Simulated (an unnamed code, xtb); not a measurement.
PBE against PBE0 for C2H9ClSi2 (SMILES [SiH3][SiH2]CCCl), multiplicity 1. Each level is taken at its own relaxed geometries (xtb for GFN2-xTB; the unnamed code for the rest; where no basis is named, def2-TZVP; DFT functionals carry a dispersion term only where D3 is named).

The structure compared is the lowest at PBE0 among those that both levels reach and that pass the checks made (modes over 15 cm⁻¹, clear bonding, no singlet with degenerate open orbitals and, where defined, T1 under 0.022 for singlets or 0.03 for open shells and <S²> within 0.1 of the pure value). Its geometry at PBE0:

```xyz
14

Si     0.9928     0.2340    -2.0365
Si    -0.3046    -1.0566    -0.5708
C     -1.0179    -0.0468     0.8635
C      0.0393     0.5590     1.7525
Cl    -0.6742     1.4829     3.1139
H      0.1821     1.3470    -2.6026
H      2.1630     0.8245    -1.3298
H      1.4950    -0.6077    -3.1554
H      0.5341    -2.1643    -0.0295
H     -1.4339    -1.6635    -1.3284
H     -1.6594     0.7381     0.4520
H     -1.6641    -0.7084     1.4485
H      0.6738    -0.2016     2.2072
H      0.6742     1.2634     1.2151
```
Charge 0, spin multiplicity 1.

```
quantity                                                                                                                  GFN2-xTB    PBE   PBE0  PBE − PBE0
------------------------------------------------------------------------------------------------------------------------  --------  -----  -----  ----------
[SiH3][SiH2]CCCl (C1) above [SiH3][SiH2]CCCl (C1) [another conformation, Cl–C–C–Si torsions 62° against 179°] (kcal/mol)      -0.8    1.0    0.5        +0.5
[SiH3][SiH2]CCCl (C1) above [SiH3][SiH2]CCCl (C1) [another conformation, Cl–C–C–Si torsions 58° against 179°] (kcal/mol)      -0.5    1.0    0.8        +0.1
mean Cl–C bond (Å)                                                                                                           1.796  1.815  1.793      +0.022
mean C–C bond (Å)                                                                                                            1.508  1.515  1.508      +0.007
mean C–H bond (Å)                                                                                                            1.091  1.099  1.092      +0.007
mean C–Si bond (Å)                                                                                                           1.914  1.907  1.894      +0.014
mean Si–H bond (Å)                                                                                                           1.467  1.498  1.489      +0.009
mean Si–Si bond (Å)                                                                                                          2.314  2.353  2.345      +0.008
highest mode (cm⁻¹)                                                                                                           2993   3064   3151         -87
harmonic zero-point energy (kcal/mol)                                                                                        59.94  59.95  61.90       -1.95
```

Energy differences are electronic, without zero-point terms. The ab initio and DFT runs are restricted. Only some starts were tried; other isomers or loose complexes may lie lower. Modes are matched by rank, not by symmetry. 

PBE0 is itself an approximate functional, so these are differences between two approximations. Differences are taken before rounding.
Bonds are judged by distance (1.2 times the sum of covalent radii, 1.32 for bridging hydrogen, 1.5 where pieces are held stiffly; atoms across a flat four-ring of two O, N, S or halogen bridges, and doubly bridged s-block atoms, are not joined).
